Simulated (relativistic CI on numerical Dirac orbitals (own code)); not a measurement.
**Forbidden lines of Lv¹⁰⁶⁺**

Computed by Dirac-Coulomb-Breit CI, separate exchange-only KLI orbitals for each configuration, model QED, unscaled Slater integrals (own radial code, finite nucleus).

CI space (outside the closed core 1s2): 2s2 2p6, 2s2 2p5 3s, 2s2 2p5 3p, 2s2 2p5 3d, 2s 2p6 3s, 2s2 2p5 4s, 2s2 2p5 4p, 2s2 2p4 3s2, 2s 2p6 3p, 2s2 2p5 4d, 2s2 2p5 4f, 2s2 2p4 3s 3p, 2s 2p6 3d, 2s2 2p4 3s 3d, 2s2 2p4 3p2, 2s2 2p4 3p 3d. Levels of other configurations are missing.

| λ vac (nm) | Lower | Upper | Type | A (s⁻¹) | gf | Branching (%) |
| --- | --- | --- | --- | --- | --- | --- |
| 0.03202 | 2s2 2p6 1S_0 [1] | 2s 2p6 3d 1D_2 [62] | E2 | 3.18e+14 | 2.45e-02 | 9.5 |
| 0.03261 | 2s2 2p6 1S_0 [1] | 2s 2p6 3d 3D_2 [58] | E2 | 1.99e+14 | 1.59e-02 | 5.8 |
| 0.03364 | 2s2 2p6 1S_0 [1] | 2s2 2p5 3p 3P_1 [51] | M1 | 7.52e+12 | 3.83e-04 | 2.9 |
| 0.03365 | 2s2 2p6 1S_0 [1] | 2s2 2p5 3p 3D_2 [50] | E2 | 1.86e+13 | 1.58e-03 | 7.0 |
| 0.03851 | 2s2 2p6 1S_0 [1] | 2s2 2p5 4f 1D_2 [39] | E2 | 1.32e+14 | 1.47e-02 | 6.8 |
| 0.03921 | 2s2 2p6 1S_0 [1] | 2s2 2p5 4p 3P_2 [24] | E2 | 6.63e+12 | 7.64e-04 | 3.0 |
| 0.05076 | 2s2 2p5 3p 3P_1 [5] | 2s2 2p4 3p 3d 3D°_3 [129] | M2 | 4.10e+12 | 1.11e-03 | n/a |
| 0.05103 | 2s2 2p6 1S_0 [1] | 2s2 2p5 3d 1D°_2 [15] | M2 | 5.55e+12 | 1.08e-03 | 62.1 |
| 0.05259 | 2s2 2p5 3s 3P°_2 [2] | 2s2 2p4 3s 3p 3P°_2 [78] | E2 | 2.19e+13 | 4.55e-03 | n/a |
| 0.05286 | 2s2 2p5 3p 3P_1 [5] | 2s2 2p4 3p2 5D_3 [87] | E2 | 7.84e+12 | 2.30e-03 | n/a |
| 0.05290 | 2s2 2p5 3p 3D_2 [4] | 2s2 2p4 3p2 3F_4 [82] | E2 | 4.81e+12 | 1.81e-03 | n/a |
| 0.05310 | 2s2 2p6 1S_0 [1] | 2s2 2p5 3p 3P_2 [8] | E2 | 1.56e+13 | 3.30e-03 | 6.3 |
| 0.06273 | 2s2 2p5 3p 3D_2 [4] | 2s2 2p4 3p2 3P_0 [71] | E2 | 2.93e+13 | 1.73e-03 | 45.3 |
| 0.06306 | 2s2 2p5 3d 3F°_3 [11] | 2s2 2p4 3p 3d 3D°_3 [107] | E2 | 1.04e+13 | 4.33e-03 | n/a |
| 0.06313 | 2s2 2p5 3d 3F°_4 [14] | 2s2 2p4 3p 3d 3D°_3 [129] | E2 | 6.90e+12 | 2.89e-03 | n/a |
| 0.06314 | 2s2 2p5 3d 3F°_4 [14] | 2s2 2p4 3p 3d 3F°_4 [128] | E2 | 1.13e+13 | 6.07e-03 | n/a |
| 0.06314 | 2s2 2p5 3p 3D_2 [4] | 2s2 2p4 3p2 3P_2 [70] | E2 | 1.99e+13 | 5.96e-03 | 31.5 |
| 0.06315 | 2s2 2p5 3p 3P_1 [5] | 2s2 2p4 3p2 3P_2 [70] | E2 | 8.51e+12 | 2.54e-03 | 13.4 |
| 0.06316 | 2s2 2p5 3p 3D_3 [6] | 2s2 2p4 3p2 5D_3 [87] | E2 | 9.95e+12 | 4.17e-03 | n/a |
| 0.06320 | 2s2 2p5 3s 3P°_2 [2] | 2s2 2p4 3s 3p 3D°_3 [65] | E2 | 1.72e+13 | 7.20e-03 | 3.7 |
| 0.06323 | 2s2 2p5 3p 3D_3 [6] | 2s2 2p4 3p2 3F_4 [82] | E2 | 8.67e+12 | 4.68e-03 | n/a |
| 0.06332 | 2s2 2p5 3d 3F°_3 [11] | 2s2 2p4 3p 3d 3G°_4 [102] | E2 | 1.42e+13 | 7.69e-03 | n/a |
| 0.06340 | 2s2 2p5 3d 3D°_2 [13] | 2s2 2p4 3p 3d 3G°_4 [102] | E2 | 5.65e+12 | 3.07e-03 | n/a |
| 0.06361 | 2s2 2p6 1S_0 [1] | 2s2 2p5 3p 3D_2 [4] | E2 | 1.12e+13 | 3.40e-03 | 99.5 |
| 0.09152 | 2s2 2p5 3d 3F°_4 [14] | 2s2 2p5 3d 3F°_3 [56] | M1 | 1.14e+13 | 1.00e-02 | 50.6 |
| 0.09163 | 2s2 2p5 3d 3F°_3 [11] | 2s2 2p5 3d 3F°_2 [52] | M1 | 1.24e+13 | 7.80e-03 | 6.2 |
| 0.09166 | 2s2 2p5 3p 3D_3 [6] | 2s2 2p5 3p 3D_2 [50] | M1 | 1.24e+13 | 7.79e-03 | 4.6 |
| 0.09173 | 2s2 2p5 3s 3P°_2 [2] | 2s2 2p5 3s 3P°_1 [42] | M1 | 1.47e+13 | 5.56e-03 | 4.0 |
| 0.09186 | 2s2 2p5 3s 1P°_1 [3] | 2s2 2p5 3s 3P°_0 [43] | M1 | 1.76e+13 | 2.23e-03 | 79.0 |
| 0.09194 | 2s2 2p5 3p 3D_2 [4] | 2s2 2p5 3p 3D_1 [44] | M1 | 1.46e+13 | 5.55e-03 | 71.4 |

Terms are leading LS components. Brackets give the number of a level in order of energy, since labels repeat. The list gives strong lines, with weight on those to low levels, among the lowest 149 of 387 levels, so that lines to higher ones, which can be the strongest, are missing. Levels whose partners in the same complex of configurations lie outside the list can be far off, and so can their lines. Rates are taken at the computed energies, electric ones in the length gauge.

At this charge energies of transitions that change n are usually good to better than 1 %, and those within a shell (Δn = 0) to a few per cent.

LS names give the leading component of a level, which can be under half, so a name can repeat, a term be missing and a line seem to break the LS rules.

Cost: the run behind this took 0.86 s of wall time on one thread (processor not recorded).
